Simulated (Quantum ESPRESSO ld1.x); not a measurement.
Results of a calculation; reference values are marked as such.
Species: Ac2+. Configuration: [Rn] 7s1. Level of theory: scalar-relativistic Kohn-Sham, LDA (Slater exchange, Perdew-Wang correlation), spin-polarised, spherical densities, point nucleus; open shells are filled with parallel spins first (ld1.x of Quantum ESPRESSO 7.5).

Normalised radial functions P(r) = r R(r), r in bohr:

```
   r/bohr * 5d up, o 6s up, + 6s down (the largest magnitude, 1.17, reaches the edge; | marks zero, & curves that meet)
0.0006617                             *&
0.0007704                             *&
 0.000904                             *&
 0.001061                             *&
 0.001235                             * &
 0.001449                             * &
 0.001701                             * &
  0.00198                             * &
 0.002324                             * &
 0.002727                             * &
   0.0032                             *  &
 0.003725                             *  &
 0.004372                             *  &
  0.00513                             *  &
 0.005972                             *  &
 0.007008                             *  &
 0.008225                             *  &
 0.009575                             * &
  0.01124                             * &
  0.01319                             *&
  0.01535                             &*
  0.01801                            &|*
  0.02114                           & |*
  0.02461                          &  | *
  0.02888                          &  | *
  0.03389                         &   |  *
  0.03945                         &   |   *
   0.0463                         &   |     *
  0.05433                          &  |      *
  0.06325                            &|        *
  0.07423                             | &       *
  0.08711                             |   &     *
   0.1022                             |     &   *
    0.119                             |     & *
   0.1396                             |   &*
   0.1639                             *&
   0.1908                       *  &  |
   0.2239                  *   &      |
   0.2627               *     &       |
   0.3059              *       &      |
   0.3589                  *        & |
   0.4212                         *   |   &
   0.4903                             |    *    &
   0.5754                             |           &  *
   0.6753                             |         &            *
   0.7861                             |  &                       *
   0.9225                       &     |                          *
    1.083              &              |                       *
     1.26         &                   |                  *
    1.479       &                     |            *
    1.736         &                   |       *
    2.021             &               |   *
    2.371                   &         | *
    2.783                       &     |*
    3.265                          &  *
    3.801                            &*
    4.461                             &
    5.235                             &
    6.094                             &
    7.152                             &
    8.393                             &
     9.77                             &
    11.47                             &
```

5d up: eigenvalue -94.424 eV, 2 radial nodes at r = 0.163, 0.452 bohr, <r> = 0.961 bohr, 90 % of the charge inside 1.40 bohr. 6s up: eigenvalue -54.910 eV, 5 radial nodes at r = 0.0163, 0.0666, 0.171, 0.379, 0.835 bohr, <r> = 1.59 bohr, 90 % of the charge inside 2.26 bohr. 6s down: eigenvalue -54.831 eV, 5 radial nodes at r = 0.0163, 0.0666, 0.171, 0.379, 0.835 bohr, <r> = 1.59 bohr, 90 % of the charge inside 2.25 bohr.

The calculation behind this needed 1.6 s of wall time on one thread (processor not recorded).
